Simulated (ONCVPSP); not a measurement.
Po: variants of one ONCV potential

Base potential:

ONCVPSP 4.0.1 input, shortened (lines: element, Z, core and valence counts, functional; n l f; lmax; l rc ep ncon nbas qcut; lloc lpopt rc5 dvloc0; l nproj debl; icmod fcfact rcfact), LDA (Perdew-Wang 92), scalar-relativistic:

```
  Po 84.00   10    5  -001012      upf
    1    0    2.00
    2    0    2.00
    2    1    6.00
    3    0    2.00
    3    1    6.00
    3    2   10.00
    4    0    2.00
    4    1    6.00
    4    2   10.00
    4    3   14.00
    5    0    2.00
    5    1    6.00
    5    2   10.00
    6    0    2.00
    6    1    2.50
    2
    0    1.45    0.00    5   10    7.00
    1    1.55    0.00    3    8    7.10
    2    1.70    0.00    3    8   11.20
    4    5    1.10    6.00
    0    2    2.30
    1    3    2.20
    2    3    3.40
    0    0.00    0.00
```

All-electron outer shells of the reference configuration (LDA (PZ), scalar-relativistic, ld1.x):

```csv
shell,level (eV),outermost node (bohr),outermost maximum (bohr)
4d,-472.21,0.18,0.38
4f,-186.93,–,0.34
5s,-185.53,0.43,0.76
5p,-119.66,0.47,0.83
5d,-46.64,0.50,0.99
6s,-29.73,0.95,1.77
6p,-17.26,1.10,2.19
```

Cutoffs, loose and tight: the cutoffs (Ha) at which the residual kinetic energy of the hardest occupied pseudo-wave falls to 1 and 0.1 mHa per electron. They do not see the model core or the augmentation charge, which bear on the density cutoff. Test errors are all-electron minus pseudo excitation energies from the reference, over the configurations 5s2 5p6 5d10 6s2 6p4; 5s2 5p6 5d10 6s2 6p3; 5s2 5p6 5d10 6s2 6p2; 5s1 5p6 5d10 6s2 6p4. A dash means not determined; rows that change the core or the reference have their own tests.

| change | outcome | cutoff, loose | cutoff, tight | bound ghosts | GHOST(+) flags above zero | largest test error (meV) |
| --- | --- | --- | --- | --- | --- | --- |
| base | generated | 30 Ha | 129 Ha | none | s | -607 |
| s: qcut 4.5; p: qcut 4.5; d: qcut 7.2 | generated | – | – | none | none | -868 |
| s: qcut 5; p: qcut 5.1; d: qcut 8 | generated | 88 Ha | 166 Ha | none | none | -846 |
| s: qcut 5.9; p: qcut 6; d: qcut 9.4 | generated | 67 Ha | 161 Ha | none | none | -754 |
| s: qcut 6.3; p: qcut 6.4; d: qcut 10 | generated | 43 Ha | 156 Ha | none | none | -699 |
| s: qcut 6.9; p: qcut 7; d: qcut 11.1 | generated | 30 Ha | 139 Ha | none | none | -618 |
| s: qcut 7.5; p: qcut 7.6; d: qcut 12 | generated | 28 Ha | 87 Ha | none | s | -547 |
| s: qcut 8.2; p: qcut 8.3; d: qcut 13.2 | generated | 29 Ha | 43 Ha | none | s | -468 |
| s: qcut 8.7; p: qcut 8.9; d: qcut 14 | failed: ERROR pspot: first pseudo wave function has node, program will stop | – | – | – | – | – |
| s: qcut 9.5; p: qcut 9.6; d: qcut 15.2 | generated | 37 Ha | 56 Ha | none | none | -490 |
| s: qcut 10.1; p: qcut 10.2; d: qcut 16.1 | failed: ERROR pspot: first pseudo wave function has node, program will stop | – | – | – | – | – |

Timing: 11 timed runs behind this (2 unconverged or failed) lasted 1.7 to 6.8 s of wall time each (median 6.8 s), on one thread (processor not recorded).
